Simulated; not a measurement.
Results of a calculation; reference values are marked as such.
Hs I, 108 electrons, occupied as [Rn] 5f14 6d6 7s1 7d1 (not the ground configuration).

Level of theory: non-relativistic Kohn-Sham, LDA (Slater exchange, Perdew-Zunger correlation), spin-polarised, spherical densities, point nucleus; open shells are filled with parallel spins first (spin-orbit coupling, left out, can overturn this in heavy ions); relativity is left out, which matters for an element this heavy (a radial shooting solver on a logarithmic mesh with Libxc functionals).

Energy parts (hartree):
| part | energy |
|---|---|
| total | -37546.9340 |
| kinetic | 37538.2756 |
| electron-nucleus | -89046.1015 |
| Hartree | 14515.1444 |
| exchange-correlation | -554.2525 |

Orbitals (lengths in bohr, moments of r in powers of bohr; <r^-3> diverges for s and p1/2; r(90%) holds 90 % of the orbital's charge):
[
 {"orbital": "1s up", "occ.": "1", "eigenvalue (hartree)": "-5147.990", "<r^-3>": "-", "r(90%)": "0.0249", "<1/r>": "107.4"},
 {"orbital": "1s down", "occ.": "1", "eigenvalue (hartree)": "-5147.989", "<r^-3>": "-", "r(90%)": "0.0249", "<1/r>": "107.4"},
 {"orbital": "2s up", "occ.": "1", "eigenvalue (hartree)": "-922.7097", "<r^-3>": "-", "r(90%)": "0.0890", "<1/r>": "25.64"},
 {"orbital": "2s down", "occ.": "1", "eigenvalue (hartree)": "-922.7047", "<r^-3>": "-", "r(90%)": "0.0890", "<1/r>": "25.64"},
 {"orbital": "2p up", "occ.": "3", "eigenvalue (hartree)": "-897.6854", "<r^-3>": "46400", "r(90%)": "0.0789", "<1/r>": "25.70"},
 {"orbital": "2p down", "occ.": "3", "eigenvalue (hartree)": "-897.6811", "<r^-3>": "46400", "r(90%)": "0.0789", "<1/r>": "25.70"},
 {"orbital": "3s up", "occ.": "1", "eigenvalue (hartree)": "-245.3964", "<r^-3>": "-", "r(90%)": "0.208", "<1/r>": "10.24"},
 {"orbital": "3s down", "occ.": "1", "eigenvalue (hartree)": "-245.3938", "<r^-3>": "-", "r(90%)": "0.208", "<1/r>": "10.24"},
 {"orbital": "3p up", "occ.": "3", "eigenvalue (hartree)": "-232.6658", "<r^-3>": "10870", "r(90%)": "0.201", "<1/r>": "10.22"},
 {"orbital": "3p down", "occ.": "3", "eigenvalue (hartree)": "-232.6634", "<r^-3>": "10870", "r(90%)": "0.201", "<1/r>": "10.22"},
 {"orbital": "3d up", "occ.": "5", "eigenvalue (hartree)": "-208.7908", "<r^-3>": "2013", "r(90%)": "0.179", "<1/r>": "10.19"},
 {"orbital": "3d down", "occ.": "5", "eigenvalue (hartree)": "-208.7876", "<r^-3>": "2013", "r(90%)": "0.179", "<1/r>": "10.19"},
 {"orbital": "4s up", "occ.": "1", "eigenvalue (hartree)": "-67.60957", "<r^-3>": "-", "r(90%)": "0.421", "<1/r>": "4.786"},
 {"orbital": "4s down", "occ.": "1", "eigenvalue (hartree)": "-67.60582", "<r^-3>": "-", "r(90%)": "0.421", "<1/r>": "4.786"},
 {"orbital": "4p up", "occ.": "3", "eigenvalue (hartree)": "-61.39423", "<r^-3>": "3031", "r(90%)": "0.422", "<1/r>": "4.721"},
 {"orbital": "4p down", "occ.": "3", "eigenvalue (hartree)": "-61.39032", "<r^-3>": "3031", "r(90%)": "0.422", "<1/r>": "4.722"},
 {"orbital": "4d up", "occ.": "5", "eigenvalue (hartree)": "-49.69437", "<r^-3>": "527.0", "r(90%)": "0.419", "<1/r>": "4.596"},
 {"orbital": "4d down", "occ.": "5", "eigenvalue (hartree)": "-49.68998", "<r^-3>": "527.0", "r(90%)": "0.419", "<1/r>": "4.596"},
 {"orbital": "4f up", "occ.": "7", "eigenvalue (hartree)": "-33.21940", "<r^-3>": "147.6", "r(90%)": "0.402", "<1/r>": "4.412"},
 {"orbital": "4f down", "occ.": "7", "eigenvalue (hartree)": "-33.21531", "<r^-3>": "147.6", "r(90%)": "0.402", "<1/r>": "4.412"},
 {"orbital": "5s up", "occ.": "1", "eigenvalue (hartree)": "-15.87589", "<r^-3>": "-", "r(90%)": "0.824", "<1/r>": "2.340"},
 {"orbital": "5s down", "occ.": "1", "eigenvalue (hartree)": "-15.86800", "<r^-3>": "-", "r(90%)": "0.824", "<1/r>": "2.340"},
 {"orbital": "5p up", "occ.": "3", "eigenvalue (hartree)": "-13.21300", "<r^-3>": "830.9", "r(90%)": "0.852", "<1/r>": "2.256"},
 {"orbital": "5p down", "occ.": "3", "eigenvalue (hartree)": "-13.20489", "<r^-3>": "830.9", "r(90%)": "0.852", "<1/r>": "2.256"},
 {"orbital": "5d up", "occ.": "5", "eigenvalue (hartree)": "-8.39742", "<r^-3>": "127.3", "r(90%)": "0.926", "<1/r>": "2.072"},
 {"orbital": "5d down", "occ.": "5", "eigenvalue (hartree)": "-8.38811", "<r^-3>": "127.4", "r(90%)": "0.925", "<1/r>": "2.073"},
 {"orbital": "6s up", "occ.": "1", "eigenvalue (hartree)": "-2.51468", "<r^-3>": "-", "r(90%)": "1.80", "<1/r>": "1.022"},
 {"orbital": "6s down", "occ.": "1", "eigenvalue (hartree)": "-2.45547", "<r^-3>": "-", "r(90%)": "1.79", "<1/r>": "1.028"},
 {"orbital": "5f up", "occ.": "7", "eigenvalue (hartree)": "-2.36525", "<r^-3>": "25.05", "r(90%)": "1.16", "<1/r>": "1.697"},
 {"orbital": "5f down", "occ.": "7", "eigenvalue (hartree)": "-2.34895", "<r^-3>": "25.19", "r(90%)": "1.15", "<1/r>": "1.702"},
 {"orbital": "6p up", "occ.": "3", "eigenvalue (hartree)": "-1.69401", "<r^-3>": "143.2", "r(90%)": "2.00", "<1/r>": "0.9230"},
 {"orbital": "6p down", "occ.": "3", "eigenvalue (hartree)": "-1.62716", "<r^-3>": "146.1", "r(90%)": "1.99", "<1/r>": "0.9296"},
 {"orbital": "6d up", "occ.": "5", "eigenvalue (hartree)": "-0.47536", "<r^-3>": "12.40", "r(90%)": "2.89", "<1/r>": "0.6708"},
 {"orbital": "6d down", "occ.": "1", "eigenvalue (hartree)": "-0.39677", "<r^-3>": "12.55", "r(90%)": "2.92", "<1/r>": "0.6715"},
 {"orbital": "7s up", "occ.": "1", "eigenvalue (hartree)": "-0.29674", "<r^-3>": "-", "r(90%)": "4.85", "<1/r>": "0.3719"},
 {"orbital": "7s down", "occ.": "0", "eigenvalue (hartree)": "-0.23759", "<r^-3>": "-", "r(90%)": "5.11", "<1/r>": "0.3564"},
 {"orbital": "7p up", "occ.": "0", "eigenvalue (hartree)": "-0.15452", "<r^-3>": "11.86", "r(90%)": "6.31", "<1/r>": "0.2937"},
 {"orbital": "7p down", "occ.": "0", "eigenvalue (hartree)": "-0.11005", "<r^-3>": "9.317", "r(90%)": "6.97", "<1/r>": "0.2704"},
 {"orbital": "7d up", "occ.": "1", "eigenvalue (hartree)": "-0.02913", "<r^-3>": "0.2781", "r(90%)": "14.0", "<1/r>": "0.1311"},
 {"orbital": "7d down", "occ.": "0", "eigenvalue (hartree)": "-0.01434", "<r^-3>": "0.1328", "r(90%)": "17.4", "<1/r>": "0.1051"}
]

The highest occupied level is 7d up at -0.793 eV. The configuration is held as typed, so some empty levels lie below it. Virial ratio -V/T = 2.00023. Summed over all electrons, <r^2> = 174.0 bohr^2, which gives a Langevin (diamagnetic) susceptibility term of -138 x 10^-6 cm^3/mol.

Cost: the run behind this took 0.4 s on one thread (processor not recorded).
